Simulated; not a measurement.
All-electron atom: Ac LXXXVII in [He] 2s1.

Method: scalar-relativistic Kohn-Sham, BLYP, spin-polarised, spherical densities, finite nucleus; open shells are filled with parallel spins first (spin-orbit coupling, left out, can overturn this in heavy ions); Fermi nuclear charge, rms radius 5.6697 fm; computed with a radial shooting solver on a logarithmic mesh with Libxc functionals.

Energy parts (hartree):
| part | energy |
|---|---|
| total | -10038.8639 |
| kinetic | 13035.2507 |
| electron-nucleus | -23181.8693 |
| Hartree | 186.8099 |
| exchange-correlation | -79.0552 |

Orbitals (lengths in bohr, moments of r in powers of bohr; r(max) is where P^2 peaks; r(90%) holds 90 % of the orbital's charge):
[
 {"orbital": "1s up", "occ.": "1", "eigenvalue (hartree)": "-4381.934", "<r>": "0.01427", "r(max)": "0.008600", "r(90%)": "0.0263"},
 {"orbital": "1s down", "occ.": "1", "eigenvalue (hartree)": "-4380.690", "<r>": "0.01427", "r(max)": "0.008601", "r(90%)": "0.0263"},
 {"orbital": "2s up", "occ.": "1", "eigenvalue (hartree)": "-1110.388", "<r>": "0.05788", "r(max)": "0.04952", "r(90%)": "0.0898"},
 {"orbital": "2p up", "occ.": "0", "eigenvalue (hartree)": "-1001.024", "<r>": "0.05273", "r(max)": "0.04143", "r(90%)": "0.0856"},
 {"orbital": "3s up", "occ.": "0", "eigenvalue (hartree)": "-473.2436", "<r>": "0.1360", "r(max)": "0.1302", "r(90%)": "0.198"}
]

The highest occupied level is 2s up at -30215 eV. Summed over all electrons, <r^2> = 0.004539 bohr^2, which gives a Langevin (diamagnetic) susceptibility term of -0.00359 x 10^-6 cm^3/mol. Spin moment in Bohr magnetons: 1. The spin density at the nucleus is 364277 e/bohr^3 (1s 607, 2s 363670). The density falls to 0.001 e/bohr^3 at r = 0.22 bohr. The electron density at the nucleus is 4.827e+06 e/bohr^3 (large components only). For comparison, the ionisation energy in NIST's Atomic Spectra Database is 30293.1 eV (theoretical). In exact Kohn-Sham theory the highest level is minus the ionisation energy, but local and semilocal functionals leave it too shallow, through self-interaction and a potential that decays too fast; potentials with the right tail come closer.

The calculation behind this took 0.06 s on one thread (processor not recorded).
